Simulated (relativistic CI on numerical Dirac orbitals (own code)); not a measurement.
## Electric-dipole lines of Fl26+

Method of calculation: Dirac-Coulomb-Breit CI, orbitals from a KLI potential per configuration, model QED (radiative potential, 1s self-energy scaled to tabulated hydrogen-like ionisation energies up to Z = 110 and extrapolated), unscaled Slater integrals (own radial code, finite nucleus).

Configurations in the expansion (outside the closed core [Kr] 4d10 4f14 5p6 5d10): 5s²5f⁸6s², 5s²5f¹⁰, 5s²5f⁹6s, 5s²5f⁸6s6p, 5s²5f⁶6s²6p², 5s²5f⁷6s²7s, 5s5f⁹6s², 5f¹⁰6s². The list is cut by size and lacks configurations that can hold low levels.

```
λ vac (Å)              Lower                  Upper   A (s⁻¹)  E lower (cm⁻¹)  E upper (cm⁻¹)
   290.29  5s²5f⁸6s² ⁵G6 [1]    5s²5f⁹6s ⁵L°7 [398]  8.44e+07               0          344486
   292.25  5s²5f⁸6s² ⁵G6 [1]    5s²5f⁹6s ³H°6 [389]  2.64e+07               0          342175
   293.13  5s²5f⁸6s² ⁵G6 [1]    5s²5f⁹6s ⁵G°6 [384]  9.48e+06               0          341144
   295.54  5s²5f⁸6s² ⁵D4 [2]    5s²5f⁹6s ¹H°5 [400]  2.40e+07            6845          345204
   295.86  5s²5f⁸6s² ⁵D4 [2]    5s²5f⁹6s ³F°4 [399]  1.56e+08            6845          344845
   298.05  5s²5f⁸6s² ⁵G6 [1]    5s²5f⁹6s ⁵G°5 [373]  1.79e+07               0          335513
   298.11  5s²5f⁸6s² ⁵G6 [1]    5s²5f⁹6s ⁵H°7 [372]  1.06e+07               0          335441
   298.42  5s²5f⁸6s² ⁵D4 [2]    5s²5f⁹6s ⁵I°4 [387]  1.54e+08            6845          341942
   298.82  5s²5f⁸6s² ⁵G6 [1]    5s²5f⁹6s ⁵H°6 [371]  3.36e+07               0          334645
   298.91  5s²5f⁸6s² ⁵D4 [2]    5s²5f⁹6s ⁵F°3 [385]  3.26e+07            6845          341395
   299.75  5s²5f⁸6s² ⁵D4 [2]  5s²5f⁸6s6p ⁵D°4 [383]  4.00e+08            6845          340457
   301.13  5s²5f⁸6s² ⁵G6 [1]  5s²5f⁸6s6p ⁷F°6 [367]  8.46e+08               0          332078
   302.74  5s²5f⁸6s² ⁵G6 [1]    5s²5f⁹6s ³I°5 [358]  7.88e+06               0          330316
   303.37  5s²5f⁸6s² ⁵G6 [1]    5s²5f⁹6s ³I°7 [357]  1.47e+07               0          329628
   305.09  5s²5f⁸6s² ⁵G6 [1]    5s²5f⁹6s ⁵L°6 [353]  2.39e+08               0          327777
   306.83  5s²5f⁸6s² ⁵G6 [1]    5s²5f⁹6s ³H°6 [348]  1.41e+08               0          325915
   320.22  5s²5f⁸6s² ³P2 [3]    5s²5f⁹6s ³P°1 [379]  4.39e+07           25749          338036
   324.80  5s²5f⁸6s² ⁵G6 [1]    5s²5f⁹6s ³I°7 [304]  1.81e+07               0          307882
   326.53  5s²5f⁸6s² ³P2 [3]    5s²5f⁹6s ³D°2 [366]  1.74e+07           25749          331995
   330.64  5s²5f⁸6s² ⁵G6 [1]    5s²5f⁹6s ⁵I°7 [289]  1.78e+07               0          302447
   340.52  5s²5f⁸6s² ⁷F5 [4]  5s²5f⁸6s6p ⁵D°4 [383]  4.43e+07           46789          340457
   348.51  5s²5f⁸6s² ⁷F3 [7]  5s²5f⁸6s6p ⁵D°4 [383]  3.21e+07           53522          340457
   350.52  5s²5f⁸6s² ⁷F5 [4]  5s²5f⁸6s6p ⁷F°6 [367]  3.06e+07           46789          332078
   352.90  5s²5f⁸6s² ⁵G6 [1]    5s²5f⁹6s ³H°6 [258]  4.74e+06               0          283369
   354.53  5s²5f⁸6s² ⁵D4 [2]    5s²5f⁹6s ³F°4 [270]  8.62e+06            6845          288906
   355.50  5s²5f⁸6s² ⁷F6 [6]    5s²5f⁹6s ⁵H°6 [371]  7.58e+06           53348          334645
   355.89  5s²5f⁸6s² ⁷F5 [4]    5s²5f⁹6s ⁵L°6 [353]  6.69e+06           46789          327777
   358.77  5s²5f⁸6s² ⁷F6 [6]  5s²5f⁸6s6p ⁷F°6 [367]  3.70e+07           53348          332078
   364.39  5s²5f⁸6s² ⁷F6 [6]    5s²5f⁹6s ⁵L°6 [353]  7.72e+06           53348          327777
   366.10  5s²5f⁸6s² ⁵D4 [9]  5s²5f⁸6s6p ⁵D°4 [383]  1.27e+07           67306          340457
```

Terms are leading LS components. Brackets give the number of a level in order of energy, since labels repeat. The list gives strong lines, with weight on those to low levels, without lines whose two gauges differ by over a factor of 2.5, among the lowest 400 of 9554 levels, so that lines to higher ones, which can be the strongest, are missing. Levels whose partners in the same complex of configurations lie outside the list can be far off, and so can their lines. Rates are taken at the computed energies, electric ones in the length gauge.

At this charge energies of transitions that change n are usually good to better than 1 %, and those within a shell (Δn = 0) to a few per cent. Terms inside the open d or f shell come out 10 to 20 % too wide with unscaled integrals.

Question: From the table, what is the radiative lifetime of 5s²5f⁸6s6p ⁵D°4?

Answer: The listed rates from this level add up to about 4.89e+08 s⁻¹, 99 % of its decay; with all channels τ = 2.03e-09 s.

LS names give the leading component of a level, which can be under half, so a name can repeat, a term be missing and a line seem to break the LS rules.

The run behind this took 33 s of wall time on one thread (processor not recorded).
